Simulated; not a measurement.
Results of a calculation; reference values are marked as such.
The thorium ion Th35+, 55 electrons, occupied as [Kr] 4d10 4f9 (the NIST ground configuration).

Code: a radial shooting solver on a logarithmic mesh with Libxc functionals. Model: scalar-relativistic Kohn-Sham, exchange-only LDA, spin-polarised, spherical densities, point nucleus; open shells are filled with parallel spins first (spin-orbit coupling, left out, can overturn this in heavy ions).

Energy parts (Ry):
| part | energy |
|---|---|
| total | -51566.9992 |
| kinetic | 60366.0162 |
| electron-nucleus | -125232.7806 |
| Hartree | 14069.2484 |
| exchange | -769.4832 |

Orbitals (lengths in bohr, moments of r in powers of bohr):
orbital	occ.	eigenvalue (Ry)	<1/r>
1s down	1	-8173.623	118.2
1s up	1	-8173.621	118.2
2s up	1	-1588.424	27.84
2s down	1	-1588.392	27.84
2p up	3	-1343.776	23.49
2p down	3	-1343.748	23.49
3s up	1	-463.7232	10.30
3s down	1	-463.2024	10.30
3p up	3	-395.3518	9.069
3p down	3	-394.8091	9.077
3d up	5	-334.4040	8.437
3d down	5	-333.9746	8.445
4s up	1	-177.1086	4.621
4s down	1	-176.3628	4.614
4p up	3	-153.8859	4.125
4p down	3	-153.1855	4.117
4d up	5	-130.3592	3.783
4d down	5	-129.6691	3.775
4f up	7	-106.1162	3.501
4f down	2	-105.3362	3.494

The highest occupied level is 4f down at -1433.2 eV. Summed over all electrons, <r^2> = 4.077 bohr^2, which gives a Langevin (diamagnetic) susceptibility term of -3.23 x 10^-6 cm^3/mol. Spin moment in Bohr magnetons: 5. The density falls to 0.001 e/bohr^3 at r = 1.06 bohr. For comparison, the ionisation energy in NIST's Atomic Spectra Database is 1460 eV (theoretical). In exact Kohn-Sham theory the highest level is minus the ionisation energy, but local and semilocal functionals leave it too shallow, through self-interaction and a potential that decays too fast; potentials with the right tail come closer.

Run time: the calculation behind this took 0.23 s on one thread (processor not recorded).
